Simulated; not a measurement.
C₄H₈N₂Pd⁻, that is trans-PdH2(CNMe)2 with one electron more. The state is a doublet with charge -1. Geometry PBE-D4/def2-SVP, that of the neutral singlet; atoms count from 1.

```xyz
15

Pd   -0.001    0.001    0.000
H     1.448   -0.067    0.776
C     0.866   -0.464   -1.657
N     1.398   -0.750   -2.674
C     2.028   -1.093   -3.884
H     2.836   -1.834   -3.706
H     2.478   -0.193   -4.351
H     1.298   -1.529   -4.597
H    -1.449    0.068   -0.777
C    -0.867    0.465    1.657
N    -1.399    0.750    2.674
C    -2.028    1.093    3.884
H    -2.399    0.180    4.395
H    -2.892    1.765    3.699
H    -1.317    1.609    4.563
```

In the def2 sets Pd takes a core potential; there is no spin–orbit coupling. The highest occupied level of the charge -1 doublet lies above zero (up to 1.89 eV). By energy differences it is unbound by 0.47 eV (vertical, to the charge 0 singlet, at PBE0-D4/def2-TZVPD) and held by the finite basis.

Problem. Estimate the Mulliken populations from the PBE0/def2-TZVPD orbitals of the program.

Solution. 
```
atom  charge (e)  spin (α − β)  d electrons
 Pd1       -1.29          0.33         8.64
  H2       -0.04         -0.01            –
  C3        0.03          0.19            –
  N4        0.10          0.12            –
  C5       -0.59          0.03            –
  H6        0.21          0.00            –
  H7        0.24          0.00            –
  H8        0.21          0.00            –
  H9       -0.04         -0.01            –
 C10        0.03          0.19            –
 N11        0.10          0.12            –
 C12       -0.59          0.03            –
 H13        0.24          0.00            –
 H14        0.21          0.00            –
 H15        0.21          0.00            –
```
Mulliken values and Mayer orders depend strongly on the basis. With diffuse functions, as here, like atoms can get unlike values, and bond orders can come out too low or too high.

Problem. Where does the spin sit?

Solution. Summed by element: Pd 0.33, H -0.01, C 0.44, N 0.25, of 1 unpaired in all. Largest on single atoms: Pd1 0.33, C10 0.19, C3 0.19.

Problem. And the Mayer bond orders between bonded heavy atoms (over 0.3)?

Solution. Pd1–C3 0.31 (1.93 Å); Pd1–C10 0.31 (1.93 Å); C3–N4 2.37 (1.18 Å); N4–C5 0.85 (1.41 Å); C10–N11 2.37 (1.18 Å); N11–C12 0.85 (1.41 Å). Values over 0.3 also appear between atoms too far apart for a bond (C3–C10 0.58 at 3.85 Å); they arise where an orbital or an unpaired electron spreads over both atoms.
